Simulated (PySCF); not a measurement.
Tolane, C14H10, SMILES C(#Cc1ccccc1)c1ccccc1 (GFN2-xTB optimised geometry):

```
24

C     -0.604    -0.002     0.000
C      0.604     0.003     0.000
C      2.015     0.009    -0.001
C      2.714     1.218    -0.027
C      4.095     1.218    -0.027
C      4.794     0.021    -0.001
C      4.105    -1.182     0.026
C      2.724    -1.194     0.026
C     -2.015    -0.008     0.000
C     -2.714    -1.217     0.000
C     -4.095    -1.217     0.000
C     -4.794    -0.020     0.000
C     -4.105     1.183     0.000
C     -2.724     1.195     0.000
H      2.164     2.147    -0.048
H      4.632     2.155    -0.048
H      5.874     0.025    -0.001
H      4.650    -2.115     0.046
H      2.182    -2.128     0.046
H     -2.164    -2.147     0.000
H     -4.632    -2.155     0.000
H     -5.874    -0.025     0.000
H     -4.650     2.116     0.000
H     -2.182     2.129     0.000
```

Computed with PBE0/def2-SVP in PySCF.

Question: What are the frontier orbital energies and the dipole moment?

Answer: HOMO-2 -7.50 eV, HOMO-1 -7.50 eV, HOMO -6.21 eV, LUMO -1.39 eV, LUMO+1 -0.19 eV; dipole moment 0.00 D.

On the same geometry PBE/def2-SVP (PySCF 2.14.0) gives HOMO-2 -6.45 eV, HOMO-1 -6.45 eV, HOMO -5.31 eV, LUMO -2.13 eV, LUMO+1 -1.11 eV; dipole moment 0.00 D.

Meta-Löwdin charges at PBE0/def2-SVP: C1 -0.06, C2 -0.06, C3 0.00, C4 -0.10, C5 -0.10, C6 -0.10, C7 -0.10, C8 -0.10, C9 0.00, C10 -0.10, C11 -0.10, C12 -0.10, C13 -0.10, C14 -0.10, H15 0.12, H16 0.11, H17 0.11, H18 0.11, H19 0.12, H20 0.12, H21 0.11, H22 0.11, H23 0.11, H24 0.12.
